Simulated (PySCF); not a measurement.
## Electron affinity of Po by level of theory

Po⁻ [Xe] 4f14 5d10 6s2 6p5 (2P) → Po [Xe] 4f14 5d10 6s2 6p4 (3P), as a difference of total energies. All numbers are calculated (PySCF 2.14, the spin-free X2C one-electron Hamiltonian (Gaussian nucleus), in aug-cc-pwCVTZ-DK3). Correlated levels: valence: [Xe] 4f14 5d10 frozen; valence and next inner shell: [Kr] 4d10 4f14 frozen. The calculations carry no spin-orbit coupling.

| method | electron affinity (eV) |
| --- | --- |
| UHF | 0.917 |
| LDA | 2.225 |
| PBE | 1.961 |
| PBE0 | 1.900 |
| r2SCAN | 1.877 |
| MP2 (valence) | 1.703 |
| SCS-MP2 (valence) | 1.707 |
| MP2 (valence and next inner shell) | 1.816 |
| SCS-MP2 (valence and next inner shell) | 1.774 |

Question: How much does correlation contribute at MP2 (valence and next inner shell)?

Answer: 1.816 − (0.917) = 0.899 eV, measured against UHF.

Spin-orbit coupling is strong in these open shells (close to jj coupling). The scalar numbers leave it out and a first-order estimate fails, so it can dominate the gap to the real levels.

In the anion the highest occupied orbital energy is positive at LDA, PBE, r2SCAN, a self-interaction effect; the basis confines that electron, and the energy difference can still be sensible.
